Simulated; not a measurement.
Reactions of `O=CCB(F)F`.

Computed with an electronic-structure code on PBE0-D4/def2-TZVP structures; ΔE is electronic, products minus reactants. CCSD(T)/CBS is the MP2 limit (def2-TZVPP, def2-QZVPP) plus CCSD(T) − MP2 in def2-TZVPP, frozen cores. This one scheme is used for every species, atoms too. DFT in def2-TZVPP. Open shells (•) are unrestricted, without spin–orbit coupling. Spin–orbit coupling would lower the free atoms: a little for B, C, F, O. Each species was taken in one conformer, which may not be the lowest.

```json
{"reaction": "`O=CCB(F)F` + `BF` → `FBB(F)F` + `CC=O`", "CCSD(T)/CBS(def2) (eV)": "0.40"}
{"reaction": "`O=CCB(F)F` + `CC[SiH3]` → `FB(F)[SiH3]` + `CCCC=O`", "CCSD(T)/CBS(def2) (eV)": "0.58"}
{"reaction": "`O=CCB(F)F` + `C=N` → `C=NB(F)F` + `CC=O`", "CCSD(T)/CBS(def2) (eV)": "-0.57"}
{"reaction": "`O=CCB(F)F` + CH₃NH₂ → `CNB(F)F` + `CC=O`", "CCSD(T)/CBS(def2) (eV)": "-1.19"}
{"reaction": "`O=CCB(F)F` + CH₃OH → `COC=O` + `CB(F)F`", "CCSD(T)/CBS(def2) (eV)": "-0.71"}
{"reaction": "`O=CCB(F)F` → `O=CB(F)F` + `[CH2]` (triplet)", "CCSD(T)/CBS(def2) (eV)": "?"}
{"reaction": "`O=CCB(F)F` → B• + 2 C• + 2 F• + 3 H• + O•", "CCSD(T)/CBS(def2) (eV)": "?"}
{"reaction": "`O=CCB(F)F` + `NCS` → `NC(S)CC=O` + `FBF`", "CCSD(T)/CBS(def2) (eV)": "?"}
{"reaction": "`O=CCB(F)F` + `N[SiH](S)Cl` → `N[Si](S)(Cl)C=O` + `CB(F)F`", "CCSD(T)/CBS(def2) (eV)": "0.01"}
```

(1) Fill in the missing values. (Estimate.)

Largest T1 diagnostic: 0.015, for `COC=O`.

## Answers

(1) The calculation gave: `O=CCB(F)F` → `O=CB(F)F` + `[CH2]` (triplet): +5.11 eV; `O=CCB(F)F` → B• + 2 C• + 2 F• + 3 H• + O•: +42.14 eV; `O=CCB(F)F` + `NCS` → `NC(S)CC=O` + `FBF`: +0.33 eV.

Wall-clock times of runs on species here (3 to 13 atoms): PBE0-D4/def2-TZVPP single point (21 runs), 0.3 to 7.5 s each on 2 to 4 threads, plus one NVIDIA H100 GPU for one of the runs; PBE0-D4/def2-TZVP vibrational analysis (17 runs), 1.9 s to 2.9 min each on 2 to 4 threads. They ran on various AMD EPYC, Arm Neoverse and Intel Xeon processors (where recorded). Some hosts and some GPUs were shared, and the program was a development build.
